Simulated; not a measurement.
BeCl, doublet, at a GFN2-xTB geometry (such geometries of metal compounds can be far from the true shape) (the spin is typed, not shown lowest); PBE0/def2-TZVP run with an electronic-structure code.

This input is right and runs as meant.

Input for the program:
Input:
```yaml
crystal:
  periodic: [false, false, false]
  atoms:
    - {symbol: Be, position_ang: [-0.00000000, -0.00000000, -1.43832708]}
    - {symbol: Cl, position_ang: [0.00000000, 0.00000000, 0.33842990]}
basis:
  gaussian:
    orbitals: def2-TZVP
hamiltonian:
  xc: pbe0
magnetization: {spin_polarized: true, initial_magnetization: 1}
```

It converges to -474.78714 Eh.

Edit:
```diff
 crystal:
-  periodic: [false, false, false]
   atoms:
```

Task: What happens when this is run?

Result: periodic was left out. The program stops before any SCF cycle: `Error: YAML parse error: error: line 2 column 3: crystal: missing field 'lattice' (a structure is typed as 'lattice' and 'atoms', a molecule's as 'atoms' in Å alone, or read from a run's directory, 'checkpoint')`.

Edit:
Input:
```diff
 hamiltonian:
-  xc: pbe0
+  xc: pb0
 magnetization: {spin_polarized: true, initial_magnetization: 1}
```

Task: What does the program do after this edit?

Result: The functional is misspelt as pb0. The program stops before any SCF cycle: `Error: YAML parse error: error: line 10 column 7: hamiltonian.xc: unknown variant 'pb0', expected one of 'lda', 'lda-pw', 'pw92', 'pbe', 'pbesol', 'rpbe', 'revpbe', 'blyp', 'pbe0', 'revpbe0', 'b3lyp', 'b3lyp5', 'hse06', 'wpbeh', 'hiss', 'lc_wpbe', 'cam_b3lyp',`.

Edit:
```diff
 magnetization: {spin_polarized: true, initial_magnetization: 1}
+accuracy: tight
```

Task: What happens when this is run?

Result: accuracy has a value that isn't offered. The program stops before any SCF cycle: `Error: YAML parse error: error: line 12 column 1: unknown variant 'tight', expected one of low, medium, high`.

Edit:
Input:
```diff
   atoms:
-    - {symbol: Be, position_ang: [-0.00000000, -0.00000000, -1.43832708]}
-    - {symbol: Cl, position_ang: [0.00000000, 0.00000000, 0.33842990]}
+    - {symbol: Be, position_ang: [-0.00000000, -0.00000000, -2.71804426]}
+    - {symbol: Cl, position_ang: [0.00000000, 0.00000000, 0.63953982]}
 basis:
```

Task: What happens when this is run?

Result: Coordinates in bohr were typed under position_ang. The run ends without an error, but with the wrong result: -474.65743 Eh against -474.78714 Eh for the correct input (81.4 kcal/mol). Signs: <S^2> 0.81 in place of 0.75.
